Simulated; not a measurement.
Ideal-gas functions of CH₄F₂OSi, SMILES `FCO[SiH2]F` at 400 K and 1 bar, from a frequency run at PBE0-D4/def2-TZVP.

Molar mass 98.12 g/mol, point group C1 (symmetry number 1), electronic degeneracy 1, moments of inertia 63.914, 214.371, 228.423 u Å². Harmonic wavenumbers (cm⁻¹, unscaled): 40, 87, 149, 360, 534, 712, 741, 772, 876, 941, 976, 1063, 1170, 1223, 1288, 1452, 1535, 2277, 2290, 3052, 3121.

Use S(trans) = R[1.5 ln M + 2.5 ln T − 1.1517]; rotational temperatures θ = 24.2544 K / I; S(rot) = R[ln(√π/σ · √(T³/θAθBθC)) + 1.5]; for each mode x = 1.438777 ν̃/T, S = R[x/(eˣ − 1) − ln(1 − e⁻ˣ)] and H = RT x/(eˣ − 1); 1 cm⁻¹ = 0.0119627 kJ/mol; R = 8.31446 J/(mol·K).

Task: By hand: the entropy, in J/(mol·K).

Result: Translation 172.2. Rotation: θ = 0.3795, 0.1131, 0.1062 K, giving 114.4. Vibration, mode by mode: 24.44, 18.01, 13.60, 6.72, 4.06, 2.45, 2.26, 2.07, 1.54, 1.27, 1.15, 0.89, 0.65, 0.56, 0.46, 0.28, 0.22, 0.02, 0.02, 0.00, 0.00, in all 80.7. Electronic 0.0. Sum 367.3 J/(mol·K).

Task: By hand: H − E and G − E in kJ/mol, counted from the electronic energy.

Result: Zero-point energy ½ × 24659 × 0.0119627 = 147.5; thermal vibration 15.4; translation, rotation and pV give 4 RT = 13.3. H − E = 176.2 kJ/mol, and G − E = 176.2 − 400 × 367.3/1000 = 29.3 kJ/mol.

Vibration gives 22 % of the entropy, 56.0 J/(mol·K) of it from the modes under 150 cm⁻¹: soft modes count most, and the harmonic formula is weakest for them. The sum counts one conformer and one mirror image; others add a mixing term.

Wall-clock times of runs on this molecule (9 atoms): PBE0-D4/def2-TZVP relaxation, 35 s; PBE0-D4/def2-TZVP vibrational analysis, 88 s. They ran on 4 threads of Arm Neoverse V1 (where recorded). Some hosts were shared, and the program was a development build.
